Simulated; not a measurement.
The numbers below are computed, except where a source is named.
Db III, 103 electrons, occupied as [Rn] 5f14 6d2 7s1 (the NIST ground configuration). Code: a radial shooting solver on a logarithmic mesh with Libxc functionals. Model: Dirac Kohn-Sham, exchange-only PBE, spin-unpolarised, spherical densities, finite nucleus; open shells are shared between the two j in proportion to 2j + 1; Fermi nuclear charge, rms radius 5.96 fm (estimated from 0.836 A^(1/3) + 0.57 fm).

Normalised radial functions P(r) = r R(r) (large component), r in bohr:

r	6p3/2	5f5/2
0.001219	0.0030	0.0000
0.001954	0.0069	0.0000
0.003108	0.0152	0.0000
0.004983	0.0329	0.0000
0.007925	0.0657	0.0002
0.0127	0.1190	0.0010
0.02021	0.1761	0.0045
0.03239	0.1734	0.0203
0.05152	0.0128	0.0773
0.0826	-0.2324	0.2405
0.1314	-0.1109	0.5171
0.2106	0.3352	0.6099
0.3349	-0.0260	0.0015
0.537	-0.4934	-0.9550
0.854	0.4126	-1.0973
1.369	0.9710	-0.5697
2.178	0.4880	-0.1589
3.491	0.0769	-0.0196
5.552	0.0028	-0.0007
8.901	0.0000	0.0000

6p3/2: eigenvalue -48.111 eV, 4 radial nodes at r = 0.0528, 0.147, 0.330, 0.723 bohr, <r> = 1.48 bohr, 90 % of the charge inside 2.14 bohr. 5f5/2: eigenvalue -41.077 eV, 1 radial node at r = 0.335 bohr, <r> = 0.887 bohr, 90 % of the charge inside 1.38 bohr.

Cost: the calculation behind this took 0.23 s of wall time on one thread (processor not recorded).
